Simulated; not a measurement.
Molecule: CH$_{5}$O$_{3}$Si, net charge 0, doublet state. It need not be the lowest isomer of its formula. 
Geometry from a B3LYP-D3(BJ)/def2-TZVP optimisation:
SMILES: O[Si](O)(O)[CH2]
```xyz
10

C      1.5363     0.5757    -0.8331
Si     0.0074     0.0152     0.0018
O     -0.5613    -1.3862    -0.6597
O     -1.0318     1.2767    -0.1179
O      0.1985    -0.3571     1.5905
H      1.6867     1.6014    -1.1477
H      2.3739    -0.0871    -1.0188
H     -0.6769    -1.4168    -1.6125
H     -1.8145     1.2584     0.4391
H      0.2671    -1.2899     1.8097
```
Charge 0, spin multiplicity 2.

Basis-set convergence of Hartree-Fock and MP2 correlation energies (hartree) with the program. Valence correlation only, unless marked. UHF or UKS for open shells. No spin-orbit coupling. Non-relativistic.

```csv
basis,functions,E(HF),"E(corr, MP2)"
cc-pV(D+d)Z,104,-554.44278,-0.76619
cc-pV(T+d)Z,229,?,?
```

### Question
Complete the blanks.

### Answer

- cc-pV(T+d)Z, E(HF): -554.56713
- cc-pV(T+d)Z, E(corr, MP2): -0.98015
